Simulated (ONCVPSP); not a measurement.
An odd input for ONCVPSP 4.0.1 (barium)

Command:

```bash
oncvpsp.x < Ba.dat > Ba.out
```

Input:

```
# ATOM AND REFERENCE CONFIGURATION
# atsym  z   nc   nv     iexc    psfile
  Ba 56.00   10    3        4      upf
#
#   n    l    f
    1    0    2.00
    2    0    2.00
    2    1    6.00
    3    0    2.00
    3    1    6.00
    3    2   10.00
    4    0    2.00
    4    1    6.00
    4    2   10.00
    5    0    2.00
    5    1    6.00
    6    0    1.00
    6    1    1.00
#
# PSEUDOPOTENTIAL AND OPTIMIZATION
# lmax
    2
#
#   l,   rc,      ep,       ncon, nbas, qcut
    0    4.00    0.00    3    6    1.50
    1    0.30    0.00    3    8    4.90
    2    4.25    0.46    3    6    1.90
#
# LOCAL POTENTIAL
# lloc, lpopt,  rc(5),   dvloc0
    4    5    1.85    0.00
#
# VANDERBILT-KLEINMAN-BYLANDER PROJECTORs
# l, nproj, debl
    0    2    2.00
    1    2    3.10
    2    2    3.50
#
# MODEL CORE CHARGE
# icmod, fcfact, rcfact
    3    2.50    1.20
#
# LOG DERIVATIVE ANALYSIS
# epsh1, epsh2, depsh
   -2.00    5.00    0.02
#
# OUTPUT GRID
# rlmax, drl
    6.00    0.01
#
# TEST CONFIGURATIONS
# ncnf
    4
# nvcnf
#   n    l    f
    3
    5    1    6.00
    6    0    2.00
    6    1    0.00
#
    3
    5    1    6.00
    6    0    1.00
    6    1    0.00
#
    3
    5    1    6.00
    6    0    0.00
    6    1    0.00
#
    3
    5    1    5.00
    6    0    2.00
    6    1    0.00
#
```

This is an input that runs to its end, with one change: rc of l = 1 set to 0.30 bohr. The unchanged file is no sound one. Note: ghosts flagged at negative energy: s at -23.2 eV, d at -8.1 eV; GHOST(+) flagged for s at 57.9 eV, d at 106.0 eV. A true bound ghost makes a file unfit for plane-wave use.

Problem. How does the run end?

Solution. The program refuses the input: "test_data: rc < rc(lloc) for l = 1. Not allowed.".

```
ONCVPSP  (Optimized Norm-Conservinng Vanderbilt PSeudopotential)
scalar-relativistic version 4.0.1

test_data: rc < rc(lloc) for l = 1.  Not allowed.
ERROR: test_data found   1 ERROR; stopping
```
